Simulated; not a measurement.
All-electron atom: Am II in [Rn] 5f7 7s1. Method: scalar-relativistic Kohn-Sham, BLYP, spin-polarised, spherical densities, finite nucleus; open shells are filled with parallel spins first (spin-orbit coupling, left out, can overturn this in heavy ions); Fermi nuclear charge, rms radius 5.9048 fm; computed with a radial shooting solver on a logarithmic mesh with Libxc functionals.

Unscreened Slater integrals over Kohn-Sham orbitals (eV). They are taken over the spin-up orbitals.

\begin{tabular}{lr}
integral & value \\ \hline
F0(7s,7s) & 6.6935 \\
F0(7s,5f) & 8.3943 \\
G3(7s,5f) & 0.57487 \\
F0(7s,6p) & 8.1753 \\
G1(7s,6p) & 0.84573 \\
F0(7s,6s) & 8.3713 \\
G0(7s,6s) & 0.32664 \\
F0(5f,5f) & 18.882 \\
F2(5f,5f) & 9.1708 \\
F4(5f,5f) & 5.9181 \\
F6(5f,5f) & 4.3201 \\
F0(5f,6p) & 15.654 \\
F2(5f,6p) & 7.0454 \\
G2(5f,6p) & 4.9422 \\
G4(5f,6p) & 3.5796 \\
F0(5f,6s) & 18.067 \\
G3(5f,6s) & 5.8446 \\
F0(6p,6p) & 14.147 \\
F2(6p,6p) & 7.7009 \\
F0(6p,6s) & 15.555 \\
G1(6p,6s) & 9.5586 \\
F0(6s,6s) & 17.694 \\
\end{tabular}

Derived for the open shells (J is the average intra-shell exchange parameter used in DFT+U). 5f: F4/F2 = 0.645, F6/F2 = 0.471, J = (286 F2 + 195 F4 + 250 F6)/6435 = 0.7548 eV.

The calculation behind this took 0.47 s (wall time) on one thread (processor not recorded).
